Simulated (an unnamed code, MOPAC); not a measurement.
(NH2GeO1.5)8 cube, neutral singlet in the gas phase. 

Cartesian coordinates (Å):
```xyz
44

Ge     2.3026     0.0479     1.6662
Ge    -0.0471     2.3100     1.7105
Ge    -2.3201    -0.0500     1.6490
Ge     0.0353    -2.3295     1.6204
Ge     2.3705     0.0373    -1.6120
Ge     0.0793     2.3559    -1.5669
Ge    -2.2367     0.0356    -1.6384
Ge     0.0927    -2.3048    -1.6520
O      1.6146     1.6852     1.6643
O      1.0767    -1.0750     2.3195
O      2.7558    -0.5111     0.0440
O     -1.2317     1.1598     2.3639
O     -0.5343     2.7549     0.0495
O     -1.6321    -1.6849     1.5800
O     -2.7871     0.4548    -0.0023
O      0.5200    -2.8392    -0.0115
O      1.7273     1.6912    -1.5389
O      1.2327    -1.1210    -2.3295
O     -1.0220     1.1528    -2.2972
O     -1.5572    -1.6202    -1.6375
N      3.8212     0.1415     2.6708
H      4.2366    -0.7871     2.8128
H      3.6208     0.5445     3.5943
N     -0.0370     3.7216     2.8645
H     -0.9704     4.1422     2.9457
H      0.6136     4.4525     2.5507
N     -3.7529    -0.1309     2.7773
H     -4.4650    -0.7850     2.4305
H     -4.1951     0.7907     2.8796
N      0.1914    -3.8259     2.6518
H     -0.2609    -4.6298     2.2005
H     -0.2376    -3.6953     3.5756
N      3.8157     0.0894    -2.7220
H      4.2581    -0.8346    -2.7958
H      4.5221     0.7530    -2.3814
N      0.1894     3.9052    -2.5230
H     -0.7394     4.3004    -2.7122
H      0.6560     3.7427    -3.4236
N     -3.7094     0.1904    -2.7096
H     -4.4473    -0.4651    -2.4258
H     -3.4760    -0.0037    -3.6908
N      0.2410    -3.7794    -2.7174
H      0.1831    -3.5211    -3.7098
H     -0.4968    -4.4666    -2.5239
```
Charge 0, multiplicity 1.

All levels are single points at this geometry (PBE-D3(BJ)/def2-SVP); Pople sets use spherical d functions. Orbital energies aren't observables, and empty levels follow the basis.

AM1 in MOPAC gives gap (eV) = 7.85.

**Question.** Estimate the gap (eV) from each of these levels: PBE-D3(BJ)/def2-SVP in the unnamed code; PBE0-D3(BJ)/def2-SVP in the unnamed code; PM3 in MOPAC; PM6 in MOPAC; PM7 in MOPAC.

**Answer.** 
```
level                           gap (eV)
------------------------------  --------
PBE-D3(BJ)/def2-SVP in unnamed      4.22
PBE0-D3(BJ)/def2-SVP in unnamed     6.70
PM3 in MOPAC                        9.30
PM6 in MOPAC                        8.68
PM7 in MOPAC                        8.08
```
